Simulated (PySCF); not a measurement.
Record of a relaxation.

Compound: (Et2Ga-mu-SMe)2, C10H26Ga2S2.
Bonds: Ga1–C2, Ga1–C4, Ga1–S6, Ga1–S13, C2–C3, C4–C5, S6–C7, S6–Ga8, Ga8–C9, Ga8–C11, Ga8–S13, C9–C10, C11–C12, S13–C14. Hydrogens: H15, H16 on C2; H17, H18, H19 on C3; H20, H21 on C4; H22, H23, H24 on C5; H25, H26, H27 on C7; H28, H29 on C9; H30, H31, H32 on C10; H33, H34 on C11; H35, H36, H37 on C12; H38, H39, H40 on C14.

Computed by this run: PBE0-D3(BJ)/def2-SVP geometry optimisation, gas phase (PySCF); density fitting, grid level 1; the optimiser is geomeTRIC in internal coordinates, started from a GFN2-xTB structure with every atom displaced at random (about 0.03 Å). 3 of its 13 geometries are shown. The frame can shift and turn from step to step; on so coarse a grid that alone can change the energy by a few meV, and forces under 0.02 eV/Å are noise.

Step 0: E = -137162.0702 eV, largest atomic force 5.316 eV/Å
```
atom  x, y, z in Å  |  force x, y, z in eV/Å
Ga1     0.631   -0.597    1.340   -0.384   1.254  -0.087
C2      0.061   -2.355    2.139    0.292   0.423   0.328
C3      0.673   -3.507    1.357    2.522   1.838   1.888
C4      2.306    0.672    1.782   -4.200   0.307   1.245
C5      3.424   -0.240    2.011    1.635   0.281  -0.088
S6      0.469   -0.832   -1.126    0.209   0.204   0.416
C7      1.878    0.209   -1.713   -0.874   1.133   2.591
Ga8    -1.455    0.655   -1.082   -1.056  -0.303   0.399
C9     -1.031    2.452   -1.923    1.913  -1.921  -1.602
C10    -0.923    2.246   -3.468    0.905   0.562  -0.827
C11    -3.069   -0.708   -1.295    1.864   0.633  -0.605
C12    -2.918   -1.811   -0.254    0.504   1.556  -1.021
S13    -1.505    0.983    1.353    0.929  -0.497  -0.042
C14    -0.719    2.627    1.506    3.845  -3.399  -1.387
H15    -1.022   -2.514    2.164   -0.280   0.497   0.072
H16     0.410   -2.318    3.213   -0.214  -0.230  -0.785
H17     0.476   -4.427    1.822   -0.542  -1.859   0.695
H18     1.792   -3.386    1.414   -0.624  -0.286  -0.343
H19     0.406   -3.527    0.347   -0.656  -0.027  -2.035
H20     1.907    1.245    2.726    0.950  -0.941  -1.417
H21     2.403    1.412    0.996    0.282   0.268  -0.419
H22     4.321    0.316    2.306    0.429   0.073   0.204
H23     3.715   -0.754    1.085   -0.070  -0.426   0.095
H24     3.211   -0.924    2.822    0.002  -0.697   0.230
H25     2.799   -0.101   -1.167   -0.487   0.421  -0.262
H26     1.590    1.309   -1.556    0.773  -1.414  -0.269
H27     1.960   -0.036   -2.724    0.374  -0.181  -2.145
H28    -0.079    2.911   -1.565   -0.503  -0.206   0.091
H29    -1.820    3.131   -1.789   -1.453   1.274   0.711
H30    -0.719    3.242   -4.038   -0.196  -1.415   0.865
H31    -1.868    1.855   -3.896    0.152   0.052   0.146
H32    -0.107    1.507   -3.802   -0.892   0.923   0.548
H33    -4.011   -0.159   -1.204   -0.178   0.061   0.032
H34    -3.001   -1.143   -2.319   -0.148   0.280   0.284
H35    -3.021   -1.371    0.709    0.163   0.367   1.437
H36    -1.969   -2.329   -0.345    0.381  -0.335   0.054
H37    -3.721   -2.476   -0.355   -1.398  -1.688  -0.161
H38    -1.305    3.259    1.002   -2.751   3.102  -1.768
H39     0.283    2.654    0.924   -1.316  -0.166   0.994
H40    -0.522    2.891    2.499    0.098   0.480   1.939
```

Step 6: E = -137163.8639 eV, largest atomic force 0.104 eV/Å
```
atom  x, y, z in Å  |  force x, y, z in eV/Å
Ga1     0.571   -0.475    1.321    0.033  -0.037   0.010
C2      0.015   -2.212    2.093   -0.066   0.024   0.017
C3      0.663   -3.426    1.435    0.044   0.027   0.016
C4      2.216    0.526    1.802   -0.046   0.051  -0.032
C5      3.433   -0.387    1.929    0.009   0.025  -0.005
S6      0.533   -0.757   -1.081   -0.019   0.009  -0.001
C7      1.850    0.355   -1.666   -0.011   0.010   0.029
Ga8    -1.458    0.627   -1.001    0.022  -0.032  -0.018
C9     -1.092    2.325   -1.956    0.026   0.023   0.007
C10    -0.966    2.153   -3.467   -0.006  -0.015  -0.012
C11    -2.955   -0.634   -1.275    0.003   0.021  -0.010
C12    -2.948   -1.838   -0.342    0.018   0.034  -0.017
S13    -1.317    1.015    1.378   -0.035   0.001   0.012
C14    -0.571    2.672    1.495    0.080  -0.062  -0.025
H15    -1.084   -2.286    2.043    0.011  -0.005  -0.010
H16     0.262   -2.174    3.169    0.008  -0.004  -0.003
H17     0.332   -4.373    1.893   -0.009  -0.023   0.003
H18     1.763   -3.398    1.514   -0.006   0.001   0.000
H19     0.428   -3.479    0.361   -0.009  -0.008  -0.020
H20     2.020    1.049    2.754    0.016  -0.028   0.016
H21     2.403    1.322    1.062    0.017  -0.004   0.009
H22     4.343    0.164    2.220    0.004  -0.006   0.001
H23     3.659   -0.904    0.982    0.003  -0.010   0.001
H24     3.275   -1.173    2.685    0.001  -0.008   0.001
H25     2.793    0.091   -1.171   -0.001  -0.006  -0.006
H26     1.617    1.408   -1.462    0.004  -0.002   0.004
H27     1.963    0.214   -2.748    0.000   0.006  -0.019
H28    -0.185    2.799   -1.545   -0.006  -0.002  -0.002
H29    -1.918    3.018   -1.717   -0.016   0.003   0.006
H30    -0.778    3.110   -3.983   -0.001  -0.001  -0.001
H31    -1.880    1.725   -3.907    0.000   0.001   0.004
H32    -0.140    1.475   -3.736    0.001   0.002   0.006
H33    -3.896   -0.066   -1.173    0.003  -0.002   0.014
H34    -2.911   -0.959   -2.330    0.000  -0.009   0.005
H35    -3.019   -1.531    0.714   -0.004  -0.003   0.013
H36    -2.022   -2.427   -0.445    0.001  -0.009   0.001
H37    -3.789   -2.523   -0.535   -0.016  -0.023  -0.002
H38    -1.293    3.410    1.125   -0.042   0.050  -0.008
H39     0.355    2.746    0.911   -0.007   0.001   0.001
H40    -0.348    2.880    2.549   -0.003   0.007   0.018
```

Step 12: E = -137163.8702 eV, largest atomic force under 0.02 eV/Å
```
atom  x, y, z in Å  |  force x, y, z in eV/Å
Ga1     0.574   -0.508    1.338    0.006   0.017  -0.005
C2     -0.057   -2.242    2.054   -0.015   0.005  -0.006
C3      0.635   -3.452    1.433    0.007   0.003  -0.001
C4      2.244    0.426    1.864    0.009  -0.007   0.011
C5      3.463   -0.494    1.845   -0.019   0.004  -0.002
S6      0.549   -0.701   -1.076    0.006  -0.015   0.010
C7      1.849    0.465   -1.590   -0.001   0.010  -0.001
Ga8    -1.443    0.666   -0.971   -0.011  -0.007  -0.004
C9     -1.124    2.358   -1.954    0.006  -0.002   0.009
C10    -1.046    2.150   -3.464    0.001   0.001  -0.004
C11    -2.965   -0.565   -1.246   -0.010   0.005  -0.001
C12    -2.969   -1.812   -0.371    0.012   0.002  -0.002
S13    -1.255    1.059    1.405    0.002  -0.002  -0.015
C14    -0.416    2.674    1.475    0.005  -0.006   0.014
H15    -1.147   -2.308    1.918    0.001  -0.003   0.004
H16     0.110   -2.216    3.146    0.003  -0.001  -0.001
H17     0.266   -4.403    1.853   -0.001  -0.005   0.004
H18     1.725   -3.430    1.593   -0.001  -0.001   0.001
H19     0.477   -3.493    0.344    0.000   0.001  -0.005
H20     2.084    0.826    2.880    0.002   0.001  -0.002
H21     2.414    1.306    1.221   -0.001  -0.001  -0.003
H22     4.386    0.023    2.158    0.006  -0.002  -0.001
H23     3.651   -0.911    0.842    0.002   0.000  -0.001
H24     3.332   -1.356    2.520    0.002   0.000   0.002
H25     2.816    0.112   -1.210   -0.001  -0.004  -0.003
H26     1.662    1.479   -1.217    0.001  -0.004   0.003
H27     1.883    0.487   -2.687   -0.002   0.002  -0.005
H28    -0.215    2.859   -1.585    0.001  -0.003  -0.002
H29    -1.959    3.035   -1.703    0.000   0.006   0.001
H30    -0.896    3.096   -4.011    0.000  -0.001   0.001
H31    -1.966    1.691   -3.861    0.000   0.001   0.001
H32    -0.215    1.482   -3.744   -0.001   0.001   0.001
H33    -3.889    0.019   -1.092    0.002   0.000   0.002
H34    -2.960   -0.842   -2.315    0.006  -0.003   0.002
H35    -3.027   -1.555    0.699   -0.002   0.000   0.004
H36    -2.055   -2.412   -0.510   -0.001   0.000  -0.001
H37    -3.824   -2.474   -0.589   -0.007  -0.003   0.000
H38    -1.125    3.453    1.167   -0.009   0.011  -0.005
H39     0.465    2.708    0.822   -0.002   0.002  -0.003
H40    -0.103    2.861    2.510    0.003  -0.003   0.003
```

**Question.** Summarise the path.

**Answer.** The energy falls by 173.68 kJ/mol from step 0 to step 12; nine tenths of that is first reached at step 1. It falls at every step. The largest force goes from 5.316 to under 0.02 eV/Å. Among the bonds Ga1–S13 changes most, from 2.657 to 2.409 Å; the atoms move by 0.253 Å rms after alignment.

The cost below is that of the whole optimisation. Hardware: an Intel Xeon 6975P-C with 2 threads, shared host with 192 logical CPUs at a one-minute load of 93. Cost: 14 min wall, 30 min CPU, 4.2 GiB resident at most.
